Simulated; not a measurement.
Program: an electronic-structure code.

The input (input.yaml):

```yaml
crystal:
  periodic: [false, false, false]
  atoms:
    - { symbol: C, position_ang: [-0.952138, 1.237599, 0.812125] }
    - { symbol: B, position_ang: [0.523084, 0.727248, 0.647098] }
    - { symbol: C, position_ang: [0.975553, -0.496409, -0.233664] }
    - { symbol: C, position_ang: [-0.105323, -1.293179, -0.988535] }
    - { symbol: H, position_ang: [-1.018171, 2.270702, 0.407795] }
    - { symbol: H, position_ang: [-1.209145, 1.343339, 1.885354] }
    - { symbol: H, position_ang: [-1.7244, 0.624469, 0.318015] }
    - { symbol: H, position_ang: [1.397747, 1.332744, 1.236609] }
    - { symbol: H, position_ang: [1.568347, -1.170338, 0.426636] }
    - { symbol: H, position_ang: [1.745375, -0.113639, -0.943087] }
    - { symbol: H, position_ang: [-0.842871, -1.726507, -0.289464] }
    - { symbol: H, position_ang: [0.324935, -2.124698, -1.574737] }
    - { symbol: H, position_ang: [-0.662493, -0.646032, -1.689345] }
basis:
  gaussian: { orbitals: "6-31G" }
hamiltonian:
  xc: pbe
  dispersion: d4
neb:
  order_check: false
  images: 2
  f_tol: 0.03
  max_iterations: 8
  initial_path: idpp
  climbing: true
  final_atoms:
    - { symbol: C, position_ang: [-0.26217186, 1.72955882, 1.18158921] }
    - { symbol: B, position_ang: [-0.56229466, 0.42802529, 0.35325604] }
    - { symbol: C, position_ang: [0.57319396, -0.42797988, -0.32042779] }
    - { symbol: C, position_ang: [0.14323445, -1.6563272, -1.1443852] }
    - { symbol: H, position_ang: [-0.65202229, 1.61224451, 2.21387621] }
    - { symbol: H, position_ang: [-0.83356621, 2.58349604, 0.76396275] }
    - { symbol: H, position_ang: [0.80295175, 2.01363258, 1.24075187] }
    - { symbol: H, position_ang: [-1.72148619, 0.07837712, 0.24537919] }
    - { symbol: H, position_ang: [1.27397204, -0.730047, 0.4931217] }
    - { symbol: H, position_ang: [1.19365745, 0.26240284, -0.93699415] }
    - { symbol: H, position_ang: [-0.42223965, -2.37129705, -0.52094745] }
    - { symbol: H, position_ang: [1.00499293, -2.19642593, -1.57608363] }
    - { symbol: H, position_ang: [-0.51772173, -1.36036116, -1.97829875] }
  spring: -5.0
```

Command:

```bash
$ dft run input.yaml --threads 1 --pin off --max-ram 2048MiB --backend cpu --events-out ev --progress --plain --runs-dir out
```

Q: Does this input run?

A: The program refused the input.

```
Error: invalid value for `neb.spring`: must be finite and > 0; got -5 eV/Å²
```

The PBE-D4/6-31G path search behind this (13 atoms in its input) lasted 0.02 s of wall time on one thread of Arm Neoverse V2. The host was shared with other jobs. The program was a development build.
